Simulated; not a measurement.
A geometry optimisation was started from the structure below. Hf(OH)3 (intended: SMILES [OH][Hf]([OH])[OH]), torsions set: O2-Hf1-O4-H5 = -60 deg, O4-Hf1-O2-H3 = 60 deg.

```xyz
7

Hf    -0.0244     0.1144     0.2816
O      1.4594     0.0350    -0.8418
H      1.6986    -0.8165    -1.2279
O     -0.5281    -0.6783     1.8853
H     -0.5990    -1.6385     1.9316
O     -1.1467     1.3127    -0.5895
H     -0.8600     1.6711    -1.4393
```
Charge 0, spin multiplicity 2.

Where does a relaxation with PBE0/def2-TZVP with def2 ECPs, unrestricted as run take it?

After 18 energy evaluations the energy has fallen by 23.8 kcal/mol and the intended bonding is kept. The HfO3 core becomes planar and the bent Hf–O–H groups open to nearly linear, so the non-bonded Hf1···H7 distance grows (2.47 → 2.87 Å). The end point (C3h): minimum.

Final geometry:
```xyz
7

Hf    -0.0004    -0.0005    -0.0005
O      1.6107    -0.5018    -0.9254
H      2.4221    -0.8423    -1.2854
O     -0.5222    -0.9358     1.5980
H     -0.8870    -1.3134     2.3906
O     -1.0890     1.4363    -0.6733
H     -1.5344     2.1574    -1.1040
```

At the end point <S²> = 0.75. Spin–orbit coupling is left out, which matters for heavy atoms. The multiplicity was held at 2; other spin states were not compared, and one may lie lower. Bonds are judged by distance (1.2 times the sum of covalent radii, 1.32 for bridging hydrogen, 1.5 where pieces are held stiffly; atoms across a flat four-ring of two O, N, S or halogen bridges, and doubly bridged s-block atoms, are not joined).
